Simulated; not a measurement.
All-electron atom: Gd2+ in [Kr] 4d10 4f7 5s2 5p5.75 5d1.25 (fractional occupations, a model configuration).

Calculated with a radial shooting solver on a logarithmic mesh with Libxc functionals: Dirac Kohn-Sham, B86b exchange with PBE correlation, spin-unpolarised, spherical densities, point nucleus; open shells fill j = l - 1/2 first.

Energy parts (hartree):
total: -11280.2705
kinetic: 12303.0717
electron-nucleus: -27679.7294
Hartree: 4346.8706
exchange-correlation: -250.4834

Orbitals (lengths in bohr, moments of r in powers of bohr; r(max) is where P^2 peaks):
| orbital | occ. | eigenvalue (hartree) | r(max) | <r^2> | small-component weight |
|---|---|---|---|---|---|
| 1s1/2 | 2 | -1840.076 | 0.01391 | 0.0006547 | 5.69e-02 |
| 2s1/2 | 2 | -304.0875 | 0.07916 | 0.01021 | 1.26e-02 |
| 2p1/2 | 2 | -288.7446 | 0.05981 | 0.007416 | 1.26e-02 |
| 2p3/2 | 4 | -263.1661 | 0.06564 | 0.008651 | 1.17e-02 |
| 3s1/2 | 2 | -67.81044 | 0.2244 | 0.06813 | 3.98e-03 |
| 3p1/2 | 2 | -61.16687 | 0.2117 | 0.06348 | 3.92e-03 |
| 3p3/2 | 4 | -55.91994 | 0.2240 | 0.07055 | 3.66e-03 |
| 3d3/2 | 4 | -44.45921 | 0.1780 | 0.05633 | 3.54e-03 |
| 3d5/2 | 6 | -43.31630 | 0.1815 | 0.05831 | 3.47e-03 |
| 4s1/2 | 2 | -14.07569 | 0.5160 | 0.3451 | 1.26e-03 |
| 4p1/2 | 2 | -11.48988 | 0.5204 | 0.3632 | 1.19e-03 |
| 4p3/2 | 4 | -10.32312 | 0.5465 | 0.4018 | 1.10e-03 |
| 4d3/2 | 4 | -6.06575 | 0.5543 | 0.4608 | 9.31e-04 |
| 4d5/2 | 6 | -5.85487 | 0.5628 | 0.4760 | 9.07e-04 |
| 5s1/2 | 2 | -2.34659 | 1.197 | 1.991 | 2.71e-04 |
| 5p1/2 | 2 | -1.63353 | 1.302 | 2.506 | 2.17e-04 |
| 5p3/2 | 3.75 | -1.47198 | 1.378 | 2.822 | 1.93e-04 |
| 4f5/2 | 6 | -0.85445 | 0.5649 | 0.9530 | 5.38e-04 |
| 4f7/2 | 1 | -0.82667 | 0.5697 | 0.9824 | 5.27e-04 |
| 5d3/2 | 1.25 | -0.57473 | 1.850 | 6.288 | 8.84e-05 |
| 5d5/2 | 0 | -0.56125 | 1.888 | 6.544 | 8.48e-05 |

The highest occupied level is 5d3/2 at -15.639 eV. The density falls to 0.001 e/bohr^3 at r = 3.75 bohr. Summed over all electrons, <r^2> = 43.05 bohr^2, which gives a Langevin (diamagnetic) susceptibility term of -34.1 x 10^-6 cm^3/mol.

Time and hardware: the calculation behind this took 3.9 s of wall time on one thread (processor not recorded).
